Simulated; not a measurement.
**Reading a saddle point**

A first-order saddle point of AlN2H5O, singlet, PBE0-D4/def2-TZVP, with one imaginary mode of 1087i cm⁻¹:

Al1  (-0.407, 0.052, -0.504)
N2  (1.070, 0.335, 0.703)
N3  (-0.868, -1.164, 0.588)
H4  (0.383, -0.549, 1.122)
O5  (-0.517, 1.026, -1.885)
H6  (2.012, 0.057, 0.460)
H7  (1.116, 1.151, 1.299)
H8  (-1.571, -1.863, 0.746)
H9  (-1.218, 0.954, -2.529)
(Å)

Program: an electronic-structure code. Basis: def2-TZVPP and def2-QZVPP. Cores are frozen in the correlated methods. Extrapolation: Hartree–Fock as exp(−7.88 √X), correlation as X^−2.97.

(1) Which contacts change along the imaginary mode, and what lies on either side? (Judge from chemistry; the calculation decides.)

(2) Which side is lower, and how far does the saddle lie above each? (An estimate is asked for; the value comes from the calculation.)

T1 diagnostic: at most 0.018.

## Answers

(1) Computed: The step is AlN₂H₅O ([NH2][Al]([NH2])[OH]) → AlNH₂O ([NH][Al][OH]) + NH₃ (still joined by a long Al–N bond), with the molecules in contact on both sides. Shortening one way: N2–H4; lengthening the same way: Al1–N2, N3–H4.
```
  pair  one side (Å)  saddle (Å)  other side (Å)
 N2–H4          3.33        1.20            1.02
Al1–N2          1.76        1.93            1.99
 N3–H4          1.01        1.49            2.36
```

(2) Computed: The side with Al1–N2, N3–H4 short is lower by 2.255 eV; the saddle lies 2.562 eV above it and 0.307 eV above the other (CCSD(T) at an estimated basis limit (MP2 extrapolated from triple and quadruple zeta, plus CCSD(T) − MP2 in triple zeta); electronic energies).

Labels in which every atom is bracketed show which atoms are joined, not bond orders.

For scale, one of the runs: CCSD(T)/def2-TZVPP, 205 basis functions, launched by `dft run in.yaml --threads 4 --pin off --events-out ev --progress --plain --max-ram 9574MiB`. The run took 17 s on 4 CPU threads of an AMD EPYC 9R45 (shared host), with 2.7 GiB of host memory at its peak.
